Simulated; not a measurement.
Isolated molecules relaxed with PBE0-D4/def2-TZVP; ΔE leaves out vibrations. CCSD(T)/CBS is the MP2 limit (def2-TZVPP, def2-QZVPP) plus CCSD(T) − MP2 in def2-TZVPP, frozen cores. Functionals use def2-TZVPP. Each species was taken in one conformer, which may not be the lowest. Close contacts that the SMILES don't draw, and that count in the energies: H···Al 1.98 Å in `[CH3][AlH][SiH2]S[SiH3]`.

Consider the ligand exchange at the Si–O bond: `C[O][Al]([OH])[O][SiH3]` + `[CH3][AlH][SiH2]S` → `[CH3][AlH][SiH2]S[SiH3]` + `C[O][Al]([OH])[OH]`.

`C[O][Al]([OH])[O][SiH3]`:

Z-matrix (Å, degrees):
```
C
O 1 1.399
H 1 1.095 2 110.0
H 1 1.096 2 112.5 3 120.6
H 1 1.095 2 110.0 3 -118.8
Al 2 1.677 1 134.1 3 -120.6
O 6 1.675 2 120.8 1 -0.0
O 6 1.686 2 120.2 1 180.0
Si 7 1.623 6 164.7 2 -179.9
H 8 0.956 6 121.9 2 0.2
H 9 1.487 7 109.6 6 -177.9
H 9 1.488 7 110.6 6 -58.2
H 9 1.487 7 110.5 6 62.3
```

`[CH3][AlH][SiH2]S`:

Cartesian coordinates in Å:
```
C 1.278 -1.991 0.069
Al 0.822 -0.167 0.592
Si -1.100 0.991 -0.422
S -1.217 2.949 0.460
H 0.640 -2.395 -0.719
H 2.317 -2.042 -0.275
H 1.209 -2.659 0.935
H 1.692 0.589 1.688
H -2.380 0.255 -0.195
H -0.964 1.109 -1.905
H -2.296 3.361 -0.227
```

`[CH3][AlH][SiH2]S[SiH3]`:

Cartesian coordinates in Å:
```
C 2.323 0.352 0.030
Al 0.660 -0.103 0.956
Si -1.263 1.388 0.473
S -1.933 0.653 -1.483
Si -1.414 -1.307 -0.943
H 2.871 1.106 0.605
H 2.982 -0.513 -0.080
H 2.140 0.773 -0.962
H 0.604 -1.118 2.180
H -2.448 1.385 1.377
H -0.924 2.817 0.217
H -2.192 -1.859 0.192
H -1.444 -2.230 -2.103
H 0.037 -1.345 -0.460
```

`C[O][Al]([OH])[OH]`:

Z-matrix (Å, degrees):
```
C
O 1 1.399
H 1 1.095 2 110.0
H 1 1.096 2 112.5 3 -120.6
H 1 1.095 2 110.0 3 118.7
Al 2 1.678 1 134.3 3 120.6
O 6 1.689 2 119.4 1 -0.0
O 6 1.689 2 120.5 1 180.0
H 7 0.955 6 122.5 2 -180.0
H 8 0.955 6 122.3 2 -0.0
```

| level | ΔE (kJ/mol) |
| --- | --- |
| PBE0 | 19.4 |
| MP2/def2-TZVPP | 25.0 |

What does CCSD(T)/CBS give? (Estimate.)

The calculation gave: +26.7 kJ/mol. The listed levels differ from it by -7.3, -1.7 kJ/mol.

Largest T1 diagnostic among the species: 0.012.

The D4 term adds −14.0 kJ/mol with B3LYP and −7.3 kJ/mol with PBE0; it sums over pairs of atoms, weighted by their polarisabilities, and B3LYP, whose exchange is more repulsive, gets the larger term. From PBE to PBE0 (25 % exact exchange), in def2-TZVPP and without D4, ΔE moves by +6.0 kJ/mol. In def2-TZVPP, CCSD(T) changes the Hartree–Fock value by −48.0 kJ/mol (the triples alone add −8.8 kJ/mol) and MP2 changes it by −53.8 kJ/mol.

B3LYP here is the variant with VWN-RPA as its local correlation; programs differ in this.

CCSD(T)/CBS has its own doubt, a few kJ/mol and more with outer-core shells, so smaller differences from it don't rank the levels.

Wall-clock times of runs on species here (10 to 14 atoms): PBE0-D4/def2-TZVPP single point (4 runs), 2.6 to 5 s each on 2 to 4 threads, plus one NVIDIA H100 GPU for one of the runs; MP2/def2-QZVPP single point (4 runs), 3.4 to 33 s each on 2 to 4 threads, plus one NVIDIA H100 GPU for one of the runs; PBE0-D4/def2-TZVP relaxation (4 runs), 20 to 85 s each on 2 to 4 threads, plus one NVIDIA H100 GPU for one of the runs; CCSD(T)/def2-TZVPP single point (4 runs), 6 s to 14 min each on 2 to 4 threads, plus one NVIDIA H100 GPU for one of the runs; PBE0-D4/def2-TZVP vibrational analysis (3 runs), 93 s to 3.8 min each on 2 to 4 threads, plus one NVIDIA H100 GPU for one of the runs. They ran on various AMD EPYC and Arm Neoverse processors (where recorded). Some hosts and some GPUs were shared, and the program was a development build.
